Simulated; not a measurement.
Born–Oppenheimer molecular dynamics of CH₄BF₃O (10 atoms, charge 0, multiplicity 1). It starts from a rough guess of a transition structure, not a stationary point.

The calculation used an electronic-structure code, UKS PBE-D4/STO-3G.

- ensemble: NVE (velocity Verlet)
- time step: 0.5 fs
- steps asked: 150
- starting velocities drawn for: 1000 K
- seed: 730109

Frames 5 fs apart, positions in Å, forces in eV/Å.

Velocities at 15 fs (Å/ps):

```
B -2.73 7.63 7.51
O -2.17 -11.30 0.78
C 7.09 -3.49 -1.79
F 1.16 1.38 -1.92
F -3.24 -3.23 -2.34
H 20.75 13.48 -22.61
F -1.21 5.55 2.04
H -12.46 20.46 -18.19
H 32.12 23.41 -8.66
H 0.69 12.27 19.67
```

```xyz
10
Properties=species:S:1:pos:R:3:forces:R:3 time_fs=15 energy_less_start_eV=0.530 T=492
B -0.450 1.230 0.551 1.95 0.40 2.62
O 0.105 0.136 -0.621 3.96 -2.48 -0.78
C 0.801 -1.246 -0.380 0.07 0.85 0.63
F 0.133 2.486 0.469 -0.41 -1.39 -0.03
F -0.358 0.503 1.731 0.31 0.88 -0.25
H -0.904 0.007 -0.847 -0.95 0.11 0.15
F -1.647 1.039 -0.080 -3.74 0.63 -1.17
H 1.958 -1.033 -0.265 -2.10 -0.37 -0.75
H 0.502 -1.742 0.673 0.04 0.91 -2.47
H 0.504 -1.838 -1.352 0.88 0.47 2.05
10
Properties=species:S:1:pos:R:3:forces:R:3 time_fs=20 energy_less_start_eV=0.278 T=735
B -0.448 1.267 0.609 0.07 -1.05 -0.21
O 0.123 0.068 -0.621 0.75 0.62 -0.99
C 0.831 -1.240 -0.386 -1.85 3.37 -1.32
F 0.137 2.486 0.460 -0.01 -0.69 0.23
F -0.372 0.492 1.720 0.44 0.65 0.77
H -0.930 0.058 -0.929 0.67 -0.19 1.12
F -1.673 1.071 -0.077 -1.41 0.50 -0.73
H 1.845 -0.954 -0.426 2.54 0.19 -0.14
H 0.609 -1.631 0.554 -0.85 -1.49 2.83
H 0.557 -1.854 -1.199 -0.34 -1.91 -1.58
10
Properties=species:S:1:pos:R:3:forces:R:3 time_fs=25 energy_less_start_eV=0.491 T=530
B -0.444 1.286 0.663 -1.58 -0.52 -2.32
O 0.158 0.009 -0.635 -0.62 3.09 -0.90
C 0.839 -1.196 -0.406 1.57 -4.00 0.47
F 0.141 2.476 0.453 0.29 -0.29 0.42
F -0.380 0.489 1.718 0.50 -0.01 1.65
H -0.903 0.058 -0.797 -0.43 -0.34 0.43
F -1.716 1.109 -0.082 1.17 -0.24 0.12
H 1.983 -0.913 -0.596 -2.01 -0.93 0.97
H 0.615 -1.683 0.687 0.91 1.20 -2.15
H 0.605 -2.092 -1.175 0.21 2.04 1.31
10
Properties=species:S:1:pos:R:3:forces:R:3 time_fs=30 energy_less_start_eV=0.548 T=477
B -0.471 1.291 0.671 -1.18 -0.12 -1.74
O 0.181 -0.007 -0.663 -2.54 3.30 -0.77
C 0.867 -1.207 -0.419 -0.34 0.24 0.36
F 0.148 2.462 0.452 0.18 -0.30 0.46
F -0.383 0.487 1.735 0.29 0.29 0.85
H -0.919 -0.024 -0.561 0.46 -0.37 -0.77
F -1.747 1.144 -0.086 1.79 -0.76 0.78
H 1.884 -1.028 -0.592 2.91 0.69 -0.34
H 0.776 -1.562 0.556 -0.26 -0.91 3.51
H 0.652 -2.051 -0.999 -1.31 -2.07 -2.33
10
Properties=species:S:1:pos:R:3:forces:R:3 time_fs=35 energy_less_start_eV=0.417 T=602
B -0.524 1.293 0.643 -0.37 -0.28 0.24
O 0.172 0.021 -0.701 -0.60 -0.44 0.22
C 0.905 -1.243 -0.416 1.78 -1.41 1.59
F 0.157 2.444 0.457 -0.04 -0.42 0.34
F -0.382 0.490 1.762 -0.05 1.07 -0.90
H -0.864 -0.178 -0.497 0.34 -0.01 -1.06
F -1.757 1.170 -0.080 1.13 -0.54 0.84
H 2.065 -1.068 -0.608 -2.36 -0.16 -0.20
H 0.913 -1.507 0.771 -0.61 0.28 -2.65
H 0.515 -2.155 -1.090 0.79 1.90 1.58
10
Properties=species:S:1:pos:R:3:forces:R:3 time_fs=40 energy_less_start_eV=0.403 T=615
B -0.583 1.289 0.619 1.58 -0.42 1.65
O 0.158 0.048 -0.737 0.95 -2.21 0.69
C 0.964 -1.290 -0.388 -2.21 4.58 -1.41
F 0.165 2.421 0.466 -0.34 -0.59 0.16
F -0.381 0.505 1.778 -0.41 1.17 -1.67
H -0.799 -0.363 -0.657 -0.12 0.36 -0.53
F -1.753 1.190 -0.065 -0.74 -0.14 0.09
H 1.954 -1.112 -0.694 2.42 0.29 -0.84
H 0.920 -1.442 0.641 -0.27 -0.72 3.11
H 0.475 -2.013 -0.968 -0.86 -2.32 -1.23
10
Properties=species:S:1:pos:R:3:forces:R:3 time_fs=45 energy_less_start_eV=0.451 T=568
B -0.610 1.276 0.628 2.10 0.05 1.18
O 0.157 0.042 -0.765 1.19 -2.54 0.61
C 0.993 -1.274 -0.378 -1.83 0.35 -0.59
F 0.170 2.390 0.476 -0.27 -0.42 -0.03
F -0.386 0.534 1.775 -0.42 0.34 -0.91
H -0.755 -0.450 -0.928 0.18 0.72 -0.02
F -1.758 1.207 -0.048 -1.55 -0.09 -0.29
H 2.057 -1.143 -0.868 -1.76 -0.30 1.49
H 0.887 -1.468 0.802 0.85 0.61 -2.47
H 0.399 -2.134 -0.929 1.51 1.27 1.02
10
Properties=species:S:1:pos:R:3:forces:R:3 time_fs=50 energy_less_start_eV=0.118 T=887
B -0.596 1.265 0.659 -0.55 0.66 -1.63
O 0.174 0.001 -0.781 0.44 -0.85 0.10
C 0.984 -1.238 -0.384 -2.16 1.35 -1.21
F 0.172 2.356 0.487 0.47 0.47 -0.31
F -0.395 0.566 1.762 -0.01 -1.26 1.23
H -0.691 -0.400 -1.237 0.73 0.26 0.62
F -1.779 1.223 -0.034 -0.06 -0.14 0.40
H 1.964 -1.204 -0.802 1.90 0.58 -0.53
H 1.008 -1.393 0.669 0.23 0.33 2.19
H 0.541 -2.127 -0.775 -0.97 -1.41 -0.88
10
Properties=species:S:1:pos:R:3:forces:R:3 time_fs=55 energy_less_start_eV=0.386 T=629
B -0.592 1.267 0.658 -1.94 0.23 -1.82
O 0.202 -0.049 -0.795 -0.21 2.07 0.40
C 0.946 -1.192 -0.406 3.65 -3.41 1.95
F 0.180 2.327 0.493 1.13 1.37 -0.70
F -0.405 0.583 1.763 0.08 -1.72 1.60
H -0.544 -0.328 -1.425 -0.40 -0.55 -0.23
F -1.803 1.238 -0.015 0.68 -0.18 0.52
H 2.063 -1.159 -0.771 -1.70 0.23 -0.20
H 1.173 -1.212 0.764 -1.30 0.20 -1.94
H 0.578 -2.256 -0.711 0.01 1.76 0.41
10
Properties=species:S:1:pos:R:3:forces:R:3 time_fs=60 energy_less_start_eV=0.260 T=749
B -0.625 1.273 0.623 0.17 -0.57 1.01
O 0.221 -0.071 -0.806 -3.16 2.79 -1.74
C 0.963 -1.192 -0.401 1.66 -0.08 0.55
F 0.201 2.314 0.491 0.60 0.85 -0.83
F -0.414 0.581 1.781 -0.28 -0.63 -0.42
H -0.405 -0.342 -1.620 0.94 0.12 1.17
F -1.820 1.250 0.009 -0.43 -0.10 -0.27
H 1.964 -1.072 -0.826 1.06 -0.69 -0.59
H 1.105 -1.015 0.664 -0.02 -0.54 1.25
H 0.556 -2.170 -0.619 -0.54 -1.16 -0.12
10
Properties=species:S:1:pos:R:3:forces:R:3 time_fs=65 energy_less_start_eV=0.350 T=663
B -0.653 1.269 0.607 2.18 0.05 2.19
O 0.207 -0.054 -0.833 0.09 0.86 1.03
C 1.014 -1.204 -0.384 -0.88 0.64 0.89
F 0.228 2.311 0.478 -0.54 -0.41 -0.68
F -0.427 0.570 1.796 -0.40 -0.08 -1.46
H -0.193 -0.371 -1.694 -0.81 -0.22 -1.32
F -1.842 1.261 0.031 -1.15 -0.02 -0.67
H 1.996 -1.130 -0.974 -0.50 -0.75 1.14
H 1.014 -0.919 0.741 1.06 -1.04 -1.22
H 0.455 -2.205 -0.524 0.94 0.97 0.08
10
Properties=species:S:1:pos:R:3:forces:R:3 time_fs=70 energy_less_start_eV=0.181 T=824
B -0.642 1.266 0.634 0.16 0.78 0.58
O 0.186 -0.027 -0.857 1.16 -1.99 -0.99
C 1.050 -1.203 -0.358 -1.43 1.10 -0.47
F 0.250 2.304 0.457 -0.83 -0.86 -0.39
F -0.444 0.557 1.793 -0.17 -0.17 -0.91
H -0.050 -0.385 -1.850 0.08 0.85 1.68
F -1.875 1.272 0.045 0.78 0.03 0.24
H 2.011 -1.328 -0.930 -0.17 0.40 0.45
H 1.151 -1.009 0.728 0.64 0.16 0.03
H 0.490 -2.155 -0.436 -0.22 -0.30 -0.21
```

Of the whole run (75 fs, mean temperature of the second half 676 K): The conserved energy stayed within 0.73 meV per atom of its start (net change 0.19 meV per atom), so the integration is sound. A run of 0.075 ps of so small a system gives no equilibrium averages. The orbitals were unrestricted but ended closed-shell. Limits of this set-up: minimal basis.

Time of the run: 6.5 min on 1 thread of Arm Neoverse V2, on a shared host, peak memory 0.11 GiB.
